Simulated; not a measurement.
Mg XII, 1 electrons, occupied as 1s1.

Calculated with a radial shooting solver on a logarithmic mesh with Libxc functionals: scalar-relativistic Kohn-Sham, OLYP, spin-polarised, spherical densities, finite nucleus; open shells are filled with parallel spins first; Fermi nuclear charge, rms radius 3.057 fm.

Energy parts (hartree):
total: -72.11658
kinetic: 72.39507
electron-nucleus: -144.53307
Hartree: 3.75730
exchange-correlation: -3.73588

Orbitals (lengths in bohr, moments of r in powers of bohr; r(max) is where P^2 peaks):
| orbital | occ. | eigenvalue (hartree) | r(max) |
|---|---|---|---|
| 1s up | 1 | -69.35154 | 0.08293 |
| 2p up | 0 | -16.14177 | 0.3448 |

The highest occupied level is 1s up at -1887.2 eV. Spin moment in Bohr magnetons: 1. The spin density at the nucleus is 584.5 e/bohr^3 (1s 584.5). For comparison, the ionisation energy in NIST's Atomic Spectra Database is 1962.7 eV (theoretical). In exact Kohn-Sham theory the highest level is minus the ionisation energy, but local and semilocal functionals leave it too shallow, through self-interaction and a potential that decays too fast; potentials with the right tail come closer.

Run time: the calculation behind this took 0.04 s on one thread (processor not recorded).
